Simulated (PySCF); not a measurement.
In(H)3(HOMe) (CH₇InO), SMILES CO.[InH3] (of its parts, which are bonded in the computed structure), neutral, multiplicity 1.

Geometry: PBE0-D3(BJ)/def2-SVP. The def2 effective core potentials stand for the cores of In; spin–orbit coupling is left out.

Method: PySCF 2.14.0 with PBE0-D3(BJ)/def2-SVP.

Frequencies are harmonic and unscaled.

```
mode  ν (cm⁻¹)  IR (km/mol)  Raman (Å⁴/amu)  depolarisation  moving atoms (share of kinetic energy)
----  --------  -----------  --------------  --------------  --------------------------------------
1           32          0.5             1.3            0.74                   H 77 %, O 14 %, C 9 %
2          100          4.2             1.7            0.75                  H 56 %, C 23 %, O 17 %
3          129          1.1             1.1            0.65                   H 65 %, C 20 %, O 9 %
4          241         23.7             2.0            0.73                 O 63 %, H 19 %, In 13 %
5          342         24.1            18.5            0.75                                  H 96 %
6          375         26.3            21.8            0.75                          H 86 %, O 11 %
7          467         98.9             9.1            0.73                          H 89 %, O 10 %
8          610        171.4            19.9            0.75                                  H 99 %
9          616        177.0            19.1            0.75                                  H 98 %
10         641        250.8             0.6            0.67                                  H 98 %
11        1084         32.1             4.2            0.48                                  H 92 %
12        1105        109.5             5.5            0.23                          O 46 %, C 46 %
13        1178          0.5             3.3            0.74                          H 77 %, C 18 %
14        1352         21.8             1.1            0.58                  H 75 %, C 15 %, O 10 %
15        1466          4.7            10.5            0.75                                  H 92 %
16        1475         10.5            10.7            0.74                                  H 93 %
17        1484          8.2            12.4            0.75                                  H 96 %
18        1744        331.5            84.3            0.54                                  H 99 %
19        1759        250.4           146.5            0.24                                  H 99 %
20        1780        119.4           227.7            0.11                                 H 100 %
21        3048         36.5           125.1            0.03                                  H 97 %
22        3142         20.0            79.9            0.68                          H 90 %, C 10 %
23        3186          5.1            44.0            0.72                          H 90 %, C 10 %
24        3878         92.5            51.3            0.19                                  H 94 %
```
